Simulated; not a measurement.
Candidate structures and what became of them. C3H9Ge, drawn as C[CH][CH2][GeH3]. Multiplicity 2 throughout.

Atoms are numbered as in this geometry, which each start damages in one way:

```xyz
13

C      1.6279     0.9439    -0.2251
C      1.0383    -0.3847     0.0525
C     -0.1774    -0.4974     0.8453
Ge    -1.8432    -0.4133    -0.3093
H      2.5488     0.8594    -0.7967
H      1.8414     1.4771     0.7060
H      0.9294     1.5760    -0.7900
H      1.4109    -1.2512    -0.4693
H     -0.2366    -1.4474     1.3773
H     -0.2570     0.3162     1.5671
H     -1.9627    -1.6363    -1.1603
H     -1.7920     0.7431    -1.2576
H     -3.1275    -0.2853     0.4599
```
Charge 0, spin multiplicity 2.

The numbers are results of PBE0/def2-TZVP, unrestricted, not measurements.

|  | start | first stationary point | final structure | point group | ΔE (kcal/mol) |
|---|---|---|---|---|---|
| A | bond Ge4-H13 stretched by 0.9 A | minimum | same bonds | C1 | 18.4 |
| B | positions of C1 and Ge4 exchanged | minimum | CC[CH][GeH3] | C1 | 21.4 |
| C | all coordinates scaled by 1.25 | minimum | same bonds | C1 | 18.4 |
| D | positions of C2 and Ge4 exchanged | minimum | C[CH2][GeH][CH3] | C1 | 0.0 |
| E | all coordinates scaled by 0.88 | minimum | same bonds | C1 | 18.4 |

ΔE is the electronic energy of the final structure above the lowest one found. Bonds are judged by distance (1.2 times the sum of covalent radii, 1.32 for bridging hydrogen, 1.5 where pieces are held stiffly; atoms across a flat four-ring of two O, N, S or halogen bridges, and doubly bridged s-block atoms, are not joined). A few starts can't show that the lowest structure is among them.
